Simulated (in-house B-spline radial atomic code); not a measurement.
Ionisation energies with and without relativity, with size and susceptibility from the Dirac run. Dirac energy differences include first-order Breit, QED and recoil terms. NIST's values go from ground level to ground level; the uncertainty of those that are theory runs from under 0.1 % in few-electron ions to several per cent in heavy many-electron ones. Computed with an all-electron radial atomic-structure program (B-spline basis): non-relativistic Hartree-Fock and Dirac-Hartree-Fock, averages of the configuration (point nuclei without relativity, finite nuclei with it).

Some pairs differ by more than the removed electron.

```csv
ion,configuration,configuration after,ionisation non-relativistic (eV),ionisation Dirac Breit and QED (eV),tabulated value (eV),tabulated kind,radius at density 0.001 (bohr),diamagnetic susceptibility (10⁻⁶ cm³/mol)
Fr+,[Xe] 4f14 5d10 6s2 6p6,[Xe] 4f14 5d10 6s2 6p5,21.025,21.497,22.4,semi-empirical,4.217,-51.99
Ra+,[Rn] 7s1,[Xe] 4f14 5d10 6s2 6p6,8.544,9.436,10.14718,measured,4.824,-64.513
Ac+,[Rn] 7s2,[Rn] 7s1,9.565,10.542,11.75,semi-empirical,5.243,-72.046
Th+,[Rn] 6d1 7s2,[Rn] 5f1 6d1,-,11.928,12.1,measured,5.19,-72.912
Pa+,[Rn] 5f2 7s2,[Rn] 5f2 6d1,7.326,11.390,11.9,semi-empirical,5.135,-69.835
U+,[Rn] 5f3 7s2,[Rn] 5f4,-,12.580,11.6,measured,5.086,-68.635
Np+,[Rn] 5f4 6d1 7s1,[Rn] 5f5,4.642,11.187,11.5,semi-empirical,4.81,-63.506
Pu+,[Rn] 5f6 7s1,[Rn] 5f6,9.214,10.652,11.5,semi-empirical,4.626,-59.653
Am+,[Rn] 5f7 7s1,[Rn] 5f7,9.299,10.800,11.7,semi-empirical,4.586,-58.606
Cm+,[Rn] 5f7 7s2,[Rn] 5f8,-,10.530,12.4,semi-empirical,4.918,-63.96
Bk+,[Rn] 5f9 7s1,[Rn] 5f9,9.459,11.091,11.9,semi-empirical,4.514,-56.6
```

Timing: 41 timed runs behind this took 0.11 to 2.7 s of wall time each (median 1.7 s), on one thread (processor not recorded).
